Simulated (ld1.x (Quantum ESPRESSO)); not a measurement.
Building the RRKJ potential for dysprosium (PBEsol, fully relativistic).

dysprosium, norm-conserving RRKJ (Kleinman–Bylander form), made with ld1.x (Quantum ESPRESSO) 7.5 (PBEsol, fully relativistic). Core [Xe] 4f9, reference 5d1 6s2 6p0. Waves: 6s (bound): rc 2.75 bohr; 5d (bound): rc 1.95 bohr; 6p (bound, empty): rc 4.20 bohr. Local part: the p channel. Core correction: none.

Open shells are filled in proportion to 2j + 1 (rel_dist='average').

All-electron outer shells of the reference configuration (PBEsol, scalar-relativistic, ld1.x):

```tsv
shell	level (eV)	outermost node (bohr)	outermost maximum (bohr)
5p	-28.53	0.67	1.30
4f	-9.22	–	0.53
6s	-4.29	1.54	3.27
5d	-2.33	0.76	1.91
6p	-1.31	1.86	4.47
```

Question: Is a potential produced?

Answer: No. ld1.x (Quantum ESPRESSO) 7.5 stopped with "compute_chi: n is too large": the Bessel-function wave could not be built (negative determinant in compute_phi), and the routine for χ then failed on it.

The calculation behind this lasted 0.24 s of wall time on one thread (processor not recorded).
